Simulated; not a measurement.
Results of a calculation; reference values are marked as such.
All-electron atom: the curium ion Cm3+ in [Rn] 5f7. Code: a radial shooting solver on a logarithmic mesh with Libxc functionals. Model: non-relativistic Kohn-Sham, LDA (Slater exchange, Perdew-Wang correlation), spin-polarised, spherical densities, point nucleus; open shells are filled with parallel spins first (spin-orbit coupling, left out, can overturn this in heavy ions); relativity is left out, which matters for an element this heavy.

Unscreened Slater integrals over Kohn-Sham orbitals (eV). They are taken over the spin-up orbitals.

| integral | value |
|---|---|
| F0(5f,5f) | 22.463 |
| F2(5f,5f) | 11.285 |
| F4(5f,5f) | 7.4066 |
| F6(5f,5f) | 5.4516 |
| F0(5f,6p) | 16.467 |
| F2(5f,6p) | 6.8063 |
| G2(5f,6p) | 3.7801 |
| G4(5f,6p) | 2.9054 |
| F0(5f,6s) | 17.779 |
| G3(5f,6s) | 4.1283 |
| F0(5f,5d) | 25.561 |
| F2(5f,5d) | 12.532 |
| F4(5f,5d) | 8.1961 |
| G1(5f,5d) | 15.227 |
| G3(5f,5d) | 9.4602 |
| G5(5f,5d) | 6.7680 |
| F0(6p,6p) | 14.190 |
| F2(6p,6p) | 7.8033 |
| F0(6p,6s) | 14.886 |
| G1(6p,6s) | 10.276 |
| F0(6p,5d) | 17.406 |
| F2(6p,5d) | 5.4866 |
| G1(6p,5d) | 1.3979 |
| G3(6p,5d) | 1.4006 |
| F0(6s,6s) | 15.733 |
| F0(6s,5d) | 18.987 |
| G2(6s,5d) | 1.9907 |
| F0(5d,5d) | 30.340 |
| F2(5d,5d) | 16.088 |
| F4(5d,5d) | 10.984 |

Derived for the open shells (J is the average intra-shell exchange parameter used in DFT+U). 5f: F4/F2 = 0.656, F6/F2 = 0.483, J = (286 F2 + 195 F4 + 250 F6)/6435 = 0.9378 eV.

Timing: the run behind this needed 0.29 s (wall time) on one thread (processor not recorded).
